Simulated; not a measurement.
Cf+, 97 electrons, occupied as [Rn] 5f9 6d1 7s1 (not the ground configuration). All-electron calculation, scalar-relativistic Kohn-Sham, PBEsol, spin-polarised, spherical densities, point nucleus; open shells are filled with parallel spins first (spin-orbit coupling, left out, can overturn this in heavy ions). Program: a radial shooting solver on a logarithmic mesh with Libxc functionals.

Local quantities along the radius. ELF = 1/(1 + alpha^2) is the electron localisation function; alpha = (tau - tau_W)/tau_unif compares the Pauli kinetic energy density with that of the uniform gas (summed over spins). tau is taken from the large components.

r (bohr)	ELF	alpha
0.0008216	1.000	0.01768
0.0009641	1.000	0.01923
0.001131	1.000	0.02112
0.001328	0.999	0.02345
0.001546	0.999	0.02619
0.001814	0.999	0.02984
0.002129	0.999	0.03456
0.002498	0.998	0.04077
0.002931	0.998	0.04913
0.003413	0.996	0.05999
0.004005	0.994	0.07603
0.0047	0.990	0.09935
0.005515	0.982	0.1343
0.00642	0.967	0.1847
0.007534	0.933	0.2672
0.008842	0.863	0.3979
0.01038	0.736	0.5995
0.01218	0.562	0.8829
0.01418	0.416	1.185
0.01663	0.339	1.395
0.01952	0.355	1.348
0.02291	0.455	1.094
0.02667	0.591	0.8322
0.0313	0.704	0.6485
0.03673	0.747	0.5813
0.0431	0.711	0.6381
0.05058	0.581	0.8490
0.05888	0.421	1.173
0.0691	0.350	1.364
0.08108	0.435	1.139
0.09515	0.603	0.8107
0.1108	0.697	0.6591
0.13	0.661	0.7168
0.1525	0.471	1.060
0.179	0.319	1.462
0.2101	0.409	1.203
0.2446	0.615	0.7914
0.287	0.713	0.6340
0.3368	0.651	0.7321
0.3952	0.436	1.138
0.4601	0.299	1.532
0.54	0.423	1.167
0.6336	0.615	0.7913
0.7436	0.622	0.7790
0.8726	0.518	0.9645
1.016	0.440	1.129
1.192	0.453	1.098
1.399	0.517	0.9669
1.642	0.531	0.9397
1.911	0.459	1.087
2.243	0.328	1.431
2.632	0.243	1.763
3.089	0.255	1.711
3.625	0.324	1.443
4.22	0.353	1.353
4.952	0.276	1.622
5.811	0.130	2.589
6.819	0.032	5.486
7.939	0.005	14.63
9.316	0.000	55.00

On this mesh the ELF has minima near r = 0.017, 0.069, 0.18, 0.46, 1.0, 2.6 bohr, which separate the shells, and maxima near 0.037 (0.75), 0.11 (0.70), 0.29 (0.71), 0.74 (0.62), 1.6 (0.53), 4.2 (0.35).

Timing: the run behind this took 0.42 s on one thread of Arm Neoverse V2. The host was shared, so the time is rough.
